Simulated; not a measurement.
Reactions of C₂H₈Si₂, SMILES `C=C[SiH2][SiH3]`.

Calculated with an electronic-structure code (gas phase, PBE0-D4/def2-TZVP geometries, no zero-point term in ΔE). CBS: MP2 limit from def2 TZ/QZ plus the TZ coupled-cluster correction, frozen cores. This one scheme is used for every species. Functionals use def2-TZVPP. B3LYP here is the variant with VWN-RPA as its local correlation; programs differ in this. def2 core potentials past Kr. For I outer-core shells are correlated without core-valence functions, which leaves a few kJ/mol of doubt a bond. Each species was taken in one conformer, which may not be the lowest.

```json
{"reaction": "`C=C[SiH2][SiH3]` + `CC=S` → `[SiH3][SiH2]CC=S` + `C=C`", "B3LYP-D4 (eV)": "-0.05", "CCSD(T)/CBS(def2) (eV)": "-0.05"}
{"reaction": "`C=C[SiH2][SiH3]` + `FCO[SiH2]F` → `F[SiH2]O[SiH2][SiH3]` + `C=CCF`", "B3LYP-D4 (eV)": "-1.32", "CCSD(T)/CBS(def2) (eV)": "-1.34"}
{"reaction": "`C=C[SiH2][SiH3]` + CH₃NH₂ → `CN[SiH2][SiH3]` + `C=C`", "B3LYP-D4 (eV)": "-0.43", "CCSD(T)/CBS(def2) (eV)": "-0.41"}
{"reaction": "`C=C[SiH2][SiH3]` + `BN(C)C=C` → `BN(C=C)[SiH2][SiH3]` + `C=CC`", "B3LYP-D4 (eV)": "-0.63", "CCSD(T)/CBS(def2) (eV)": "-0.64"}
{"reaction": "`C=C[SiH2][SiH3]` + HI → `[SiH3][SiH2]I` + `C=C`", "B3LYP-D4 (eV)": "-0.88", "CCSD(T)/CBS(def2) (eV)": "-0.95"}
{"reaction": "`C=C[SiH2][SiH3]` + `OC(O)CF` → `OC(O)[SiH2][SiH3]` + `C=CCF`", "B3LYP-D4 (eV)": "0.34", "CCSD(T)/CBS(def2) (eV)": "0.39"}
{"reaction": "`C=C[SiH2][SiH3]` + `OCC[SiH2]Cl` → `C=C[SiH2]O` + `[SiH3]CC[SiH2]Cl`", "B3LYP-D4 (eV)": "-1.63", "CCSD(T)/CBS(def2) (eV)": "-1.69"}
{"reaction": "`C=C[SiH2][SiH3]` + `[SiH3]SCC=S` → `[SiH3][SiH2]CC=S` + `C=CS[SiH3]`", "B3LYP-D4 (eV)": "-0.15", "CCSD(T)/CBS(def2) (eV)": "-0.12"}
{"reaction": "`C=C[SiH2][SiH3]` + `F[SiH](F)S[SiH3]` → `C=C[SiH2]S[SiH](F)F` + `[SiH3][SiH3]`", "B3LYP-D4 (eV)": "-0.14", "CCSD(T)/CBS(def2) (eV)": "-0.12"}
{"reaction": "`C=C[SiH2][SiH3]` + `C=CCC[SiH3]` → `C=C[SiH]([SiH3])[SiH3]` + `C=CCC`", "B3LYP-D4 (eV)": "-0.21", "CCSD(T)/CBS(def2) (eV)": "-0.18"}
```

Largest T1 diagnostic: 0.016, for `CC=S`.

Wall-clock times of runs on species here (2 to 16 atoms): PBE0-D4/def2-TZVPP single point (27 runs), 0.35 to 12 s each on 2 to 4 threads, plus one NVIDIA H100 GPU for 4 of the runs; PBE0-D4/def2-TZVP vibrational analysis (18 runs), 3.6 s to 4 min each on 2 to 4 threads, plus one NVIDIA H100 GPU for one of the runs. They ran on various AMD EPYC, Arm Neoverse and Intel Xeon processors (where recorded). Some hosts and some GPUs were shared, and the program was a development build.
